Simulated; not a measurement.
**Nudged elastic band run: AlB9N9**

Input:

```yaml
crystal:
  lattice:
    - [7.53, 0.0, 0.0]
    - [-3.765, 6.521171, 0.0]
    - [0.0, 0.0, 12.0]
  atoms:
    - { symbol: B, position: [-0.00971541, -0.00753588, 0.07956818] }
    - { symbol: "N", position: [0.21219995, 0.10381853, 0.07783262] }
    - { symbol: B, position: [-0.01023488, 0.32615295, 0.08067866] }
    - { symbol: "N", position: [0.21217731, 0.43712218, 0.08157749] }
    - { symbol: B, position: [-0.00999768, 0.65934711, 0.07797924] }
    - { symbol: "N", position: [0.21214607, 0.77059058, 0.07732348] }
    - { symbol: B, position: [0.32321213, -0.00724398, 0.07753747] }
    - { symbol: "N", position: [0.54542776, 0.10385644, 0.07741425] }
    - { symbol: B, position: [0.32355005, 0.32572476, 0.07940403] }
    - { symbol: "N", position: [0.54530919, 0.43632132, 0.07870835] }
    - { symbol: B, position: [0.32169394, 0.65903131, 0.08230076] }
    - { symbol: "N", position: [0.54553679, 0.77049433, 0.08763986] }
    - { symbol: B, position: [0.6569816, -0.00569382, 0.08218234] }
    - { symbol: "N", position: [0.87884032, 0.10377127, 0.08154162] }
    - { symbol: B, position: [0.65663247, 0.325989, 0.07793165] }
    - { symbol: "N", position: [0.87890729, 0.43705586, 0.07931186] }
    - { symbol: B, position: [0.65778972, 0.65828409, 0.08571738] }
    - { symbol: "N", position: [0.87972819, 0.77073669, 0.07884969] }
    - { symbol: Al, position: [0.55931288, 0.75400945, 0.30650047], spin: 0.19 }
magnetization:
  spin_polarized: true
basis:
  ecutwfc: 420.0
kpoints:
  mp_grid: { grid: [2, 2, 1] }
hamiltonian:
  xc: pbe
scf:
  occupations: { method: gaussian, width: 0.02 }
  lower_state_search: "off"
neb:
  images: 5
  f_tol: 0.05
  initial_path: linear
  max_iterations: 30
  optimiser: lbfgs
  final_atoms:
    - { symbol: B, position: [-0.00887694, -0.00838256, 0.08571738] }
    - { symbol: "N", position: [0.21306153, 0.10407004, 0.07884969] }
    - { symbol: B, position: [-0.00968506, 0.32763953, 0.08218234] }
    - { symbol: "N", position: [0.21217366, 0.43710462, 0.08154162] }
    - { symbol: B, position: [-0.01003419, 0.65932235, 0.07793165] }
    - { symbol: "N", position: [0.21224063, 0.77038921, 0.07931186] }
    - { symbol: B, position: [0.32333566, -0.00731954, 0.07797924] }
    - { symbol: "N", position: [0.54547941, 0.10392393, 0.07732348] }
    - { symbol: B, position: [0.32361793, 0.32579747, 0.07956818] }
    - { symbol: "N", position: [0.54553329, 0.43715188, 0.07783262] }
    - { symbol: B, position: [0.32309846, 0.6594863, 0.08067866] }
    - { symbol: "N", position: [0.54551065, 0.77045553, 0.08157749] }
    - { symbol: B, position: [0.65502728, -0.00763534, 0.08230076] }
    - { symbol: "N", position: [0.87887013, 0.10382768, 0.08763986] }
    - { symbol: B, position: [0.65654547, 0.32608937, 0.07753747] }
    - { symbol: "N", position: [0.8787611, 0.43718979, 0.07741425] }
    - { symbol: B, position: [0.65688339, 0.65905811, 0.07940403] }
    - { symbol: "N", position: [0.87864253, 0.76965467, 0.07870835] }
    - { symbol: Al, position: [0.89264622, 1.0873428, 0.30650047] }
  order_check: true
```

Command:

```bash
$ dft run input.yaml --threads 2 --pin off --max-ram 5120MiB --backend cpu --events-out ev --progress --plain --runs-dir out
```

Output, in part (warnings, iteration lines):

```
NEB end point (image 0): max|allowed force component| = 1.278e-2 eV/Å (the criterion of neb.relax_end_points is 1.000e-2)
NEB end point (image 6): max|allowed force component| = 1.278e-2 eV/Å (the criterion of neb.relax_end_points is 1.000e-2)
NEB iter   1: max|band force component| = 2.099e-1 eV/Å  barrier→ = 0.0569 eV  barrier← = 0.0569 eV  CI = image 3  Δτ_max = 0.0040 Å  (149 SCF iters)
NEB iter   2: max|band force component| = 1.871e-1 eV/Å  barrier→ = 0.0530 eV  barrier← = 0.0530 eV  CI = image 3  Δτ_max = 0.0057 Å  (46 SCF iters)
NEB iter   3: max|band force component| = 1.264e-1 eV/Å  barrier→ = 0.0496 eV  barrier← = 0.0496 eV  CI = image 3  Δτ_max = 0.0112 Å  (46 SCF iters)
NEB iter   4: max|band force component| = 1.118e-1 eV/Å  barrier→ = 0.0452 eV  barrier← = 0.0452 eV  CI = image 3  Δτ_max = 0.0114 Å  (49 SCF iters)
NEB iter   5: max|band force component| = 2.126e-1 eV/Å  barrier→ = 0.0446 eV  barrier← = 0.0446 eV  CI = image 3  Δτ_max = 0.0034 Å  (44 SCF iters)
NEB iter   6: max|band force component| = 6.947e-2 eV/Å  barrier→ = 0.0429 eV  barrier← = 0.0429 eV  CI = image 3  Δτ_max = 0.0009 Å  (39 SCF iters)
NEB iter   7: max|band force component| = 6.424e-2 eV/Å  barrier→ = 0.0427 eV  barrier← = 0.0427 eV  CI = image 3  Δτ_max = 0.0043 Å  (35 SCF iters)
NEB iter   8: max|band force component| = 5.741e-2 eV/Å  barrier→ = 0.0419 eV  barrier← = 0.0419 eV  CI = image 3  Δτ_max = 0.0055 Å  (41 SCF iters)
[... lines left out ...]
NEB iter   9: max|band force component| = 5.501e-2 eV/Å  barrier→ = 0.0413 eV  barrier← = 0.0413 eV  CI = image 3  Δτ_max = 0.0127 Å  (38 SCF iters)
NEB iter  10: max|band force component| = 4.869e-2 eV/Å  barrier→ = 0.0404 eV  barrier← = 0.0404 eV  CI = image 3  Δτ_max = 0.0730 Å  (42 SCF iters)
NEB iter  11: max|band force component| = 8.930e-2 eV/Å  barrier→ = 0.0379 eV  barrier← = 0.0379 eV  CI = image 3  Δτ_max = 0.0495 Å  (10 SCF iters)
```

It converged. The band force fell under the threshold earlier too, but the program's further tests of the path sent the band on. By the program's own check the climbing image is of a kind that is not told: the force calls were inconclusive, a negative curvature could not be distinguished from the path's own, the only one lies far off the path, or fixed occupations may fill a level only in part (lowest curvatures found: -0.16 and 0.36 eV/Å²). Limits of this set-up: coarse k mesh, slab without dipole correction.

Final band:

| image | path coordinate (Å) | energy (eV) |
| --- | --- | --- |
| 0 | 0.00 | 0.000 |
| 1 | 0.42 | 0.004 |
| 2 | 0.83 | 0.025 |
| 3 | 1.25 | 0.037 |
| 4 | 1.66 | 0.025 |
| 5 | 2.07 | 0.005 |
| 6 | 2.49 | 0.000 |

The run took 20 min on 2 threads of Arm Neoverse V1 (shared host), peak memory 2 GiB.
